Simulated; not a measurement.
```yaml
crystal:
  periodic: [false, false, false]
  atoms:
    - {symbol: Ni, position_ang: [0.124105, 0.425439, -0.584915]}
    - {symbol: Cl, position_ang: [-0.312392, 1.171979, 1.246494]}
    - {symbol: Cl, position_ang: [0.188296, -1.597408, -0.661579]}
basis:
  gaussian: {orbitals: def2-TZVP, initial_orbitals: start.molden}
hamiltonian: {xc: pbe}
correlation: {method: rpa}
scf: {omitted_lower_state_checks: [starts]}
```

The file start.molden holds the orbitals of an earlier run on this structure, at another level or in another basis.

```sh
$ dft run in.yaml --threads 4 --pin off --events-out ev --progress --plain --max-ram 3916MiB
```

Shortened log:

```
Functional definition: PBE
860 factors; integrals over basis functions are off by at most 6.1e-4 eV
mean field evaluation 1: about -66074.5805 eV, gradient 1.4e1 eV
mean field evaluation 2: about -66074.8406 eV, gradient 4.1e-1 eV
mean field evaluation 4: about -66074.8369 eV, gradient 3.2e-3 eV
mean field evaluation 8: about -66074.8369 eV, gradient 7.9e-7 eV
mean field -66074.83692478 eV, -2428.2054698527 hartree, gradient 7.8e-7 eV, S^2 0.000000; 0 other end points of the search recorded, 0 dependent functions left out; unrestricted orbitals would lower it
mean field evaluation 16: about -66011.4126 eV, gradient 5.2e0 eV
mean field evaluation 32: about -66012.7899 eV, gradient 4.8e-2 eV
15 core orbitals not correlated: weight in the atoms' cores, before any rotation towards them, 1.000 or more for the frozen orbitals, at most 0.000 for the correlated occupied ones
reference -66007.26057575 eV, -2425.7220848306 hartree; 16, 16 occupied and 88, 88 virtual orbitals, 860 factors
Error: the energy between an occupied orbital and the lowest state that it is excited into in its spin channel is -0.1375 eV and must be positive: a state without a gap has no random-phase energy
```

(1) Can the result of this run be used?

Results:

(1) No. The run stopped with an error. The reference has no gap: an occupied orbital lies above an empty one, and the correlation energy can't be formed.

Cost: the run behind this (3 atoms in its input) lasted 6 s of wall time on 4 threads of Arm Neoverse N1. The host was shared with other jobs. The program was a development build.
